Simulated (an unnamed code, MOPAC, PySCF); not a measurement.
adamantane-like cage (HGe)3(vinylGe)O6, neutral singlet in the gas phase. 

Cartesian coordinates (Å):
```xyz
18

Ge     0.5739     0.6082     0.2557
Ge     0.6081    -1.7283    -1.6848
Ge    -1.5427     0.3847    -1.9116
Ge    -1.5580    -1.5433     0.4238
O      1.5202    -0.5525    -0.7139
O     -0.4881     1.4202    -0.9257
O     -0.5093    -0.3846     1.2700
O     -2.4861    -0.5854    -0.7542
O     -0.4684    -2.5672    -0.5413
O     -0.4623    -0.7671    -2.7330
H      1.4982    -2.6797    -2.4630
H     -2.4163     1.1660    -2.8757
H     -2.4421    -2.3426     1.3635
C      1.6137     1.7828     1.3326
C      1.4542     1.7807     2.6583
H      2.3336     2.4490     0.8471
H      0.7347     1.1147     3.1458
H      2.0363     2.4443     3.3066
```
Charge 0, multiplicity 1.

All levels are single points at this geometry (PBE0-D3(BJ)/def2-SVP); Pople sets use spherical d functions. Orbital energies aren't observables, and empty levels follow the basis.

```tsv
level	HOMO (eV)	LUMO (eV)	gap (eV)	dipole (D)	vertical IE, Delta-SCF (eV)
B3LYP-D3(BJ)/def2-SVP in the unnamed code	-8.30	-1.05	7.25	1.36	–
CAM-B3LYP-D3(BJ)/def2-SVP in the unnamed code	-9.92	0.37	10.29	1.32	–
B3LYP/6-31G* in PySCF	-8.17	-0.89	7.27	1.50	9.96
PBE/6-31G* in PySCF	-6.81	-1.75	5.07	1.54	–
HF/6-31G* in PySCF	-10.93	3.24	14.18	1.45	9.27
AM1 in MOPAC	-10.70	-0.45	10.25	0.36	–
PM3 in MOPAC	-9.73	0.17	9.91	0.39	–
PM6 in MOPAC	-10.69	0.20	10.89	0.59	–
PM7 in MOPAC	-9.24	0.28	9.52	0.40	–
```

The unnamed code is a quantum-chemistry and plane-wave program.
